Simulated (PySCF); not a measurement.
The PySCF input:
```python
from pyscf import gto, scf, dft, solvent

mol = gto.Mole()
mol.atom = '''
    C    -0.001492    0.046936   -1.121829
    Cl    0.000870   -0.027357    0.653867
    H    -0.032176    1.090666   -1.418473
    H     0.905540   -0.427399   -1.483233
    H    -0.879195   -0.479816   -1.483053
'''
mol.basis = 'aug-cc-pvdz'
mol.charge = 0
mol.spin = 0
mol.verbose = 4
mol.build()

mf = dft.RKS(mol)
mf.xc = 'pbe0'
mf.kernel()
```

Task: What Mulliken (on the basis functions themselves) charges in atom order does PBE0/aug-cc-pVDZ in PySCF give?

Result: C1 0.27, Cl2 -0.14, H3 -0.04, H4 -0.04, H5 -0.04

Task: Estimate the HOMO-LUMO gap that PBE0/aug-cc-pVDZ returns for this input.

Result: 8.34 eV

Task: What is the computed number of basis functions (PBE0/aug-cc-pVDZ)?

Result: 77

Task: Predict the dipole moment from PBE0/aug-cc-pVDZ.

Result: 1.97 D

Task: Give the HOMO energy at the level PBE0/aug-cc-pVDZ.

Result: -8.49 eV

Task: Give the total energy at the level PBE0/aug-cc-pVDZ.

Result: -499.9160 Eh
